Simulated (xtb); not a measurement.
Someone meant to run GFN2-xTB (xtb) on Cl₄Hf, charge +1, doublet, at a GFN2-xTB geometry (such geometries of metal compounds can be far from the true shape) (the multiplicity is a formal guess).

xtb was given this input:
```
$ xtb mol.xyz --gfn 2 --chrg 1 --uhf 1 --json

# file mol.xyz
6

Hf    0.08059217    0.15974524   -0.31583395
Cl    1.88800078   -1.40121046   -0.41401023
Cl    0.89132428    0.80531236    1.70529365
Cl    0.89132428    0.80531236    1.70529365
Cl   -1.81572992    1.54446166    0.13078682
Cl   -1.30492670   -1.62513166   -0.08442056
```

The log (banner, timings and long lists left out):

```
   ID    Z sym.   atoms
    1   72 Hf     1
    2   17 Cl     2-6

           -------------------------------------------------
          |                Calculation Setup                |
           -------------------------------------------------

########################################################################
[ERROR] Program stopped due to fatal error
-3- Some atoms in the start geometry are *very* close
-2- XTB REFUSES TO CONTINUE WITH THIS CALCULATION!
-1- Found *very* short distance of  0.000E+00 for Cl3-Cl4
########################################################################
```

**Question.** Diagnose this run.

**Answer.** The line of atom 3 was pasted twice. The program stops before any SCF cycle: `-1- Found *very* short distance of  0.000E+00 for Cl3-Cl4`. Mend: delete the second copy.
```diff
 # file mol.xyz
-6
+5
-Cl    0.89132428    0.80531236    1.70529365
```
The mended run converges to -19.34469 Eh.
